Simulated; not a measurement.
Consider the substitution at a C–O bond: `O[B-]1(Cl)OC=CC=[O+]1` + `[CH3][Al]([OH])[OH]` → `[CH3][Al-]1([OH])[O]C=CC=[O+]1` + `OB(O)Cl`.

Isolated molecules relaxed with PBE0-D4/def2-TZVP; ΔE leaves out vibrations. CCSD(T)/CBS is the MP2 limit (def2-TZVPP, def2-QZVPP) plus CCSD(T) − MP2 in def2-TZVPP, frozen cores. DFT in def2-TZVPP. Each species was taken in one conformer, which may not be the lowest.

```json
{"level": "r2SCAN0-D4", "ΔE (kJ/mol)": "-124.8"}
{"level": "ωB97M-V", "ΔE (kJ/mol)": "-118.8"}
```

(1) What does CCSD(T)/CBS give? (An estimate is asked.)

Largest T1 diagnostic among the species: 0.017.

## Answers

(1) The calculation gave: -118.0 kJ/mol. The listed levels differ from it by -6.8, -0.8 kJ/mol.

From PBE to PBE0 (25 % exact exchange), in def2-TZVPP and without D4, ΔE moves by −4.5 kJ/mol. Leaving LDA and LC-ωPBE aside and taking each functional with its dispersion term where it has one, the values, not all of them listed here, spread over 17.4 kJ/mol, from BHLYP-D4 to revPBE-D4. LDA lies +13.5 kJ/mol from PBE without D4. At CCSD(T), def2-SVP lies −25.6 kJ/mol from the extrapolated value and def2-TZVPP −1.1 kJ/mol.

CCSD(T)/CBS has its own doubt, a few kJ/mol and more with outer-core shells, so smaller differences from it don't rank the levels.

Wall-clock times of runs on species here: PBE0-D4/def2-TZVP vibrational analysis (4 runs), 60 s to 4 min each. They ran on 2 to 8 threads of various AMD EPYC and Arm Neoverse processors (where recorded), plus one NVIDIA H100 GPU for one of the runs. Some shared hosts and GPUs; development build.
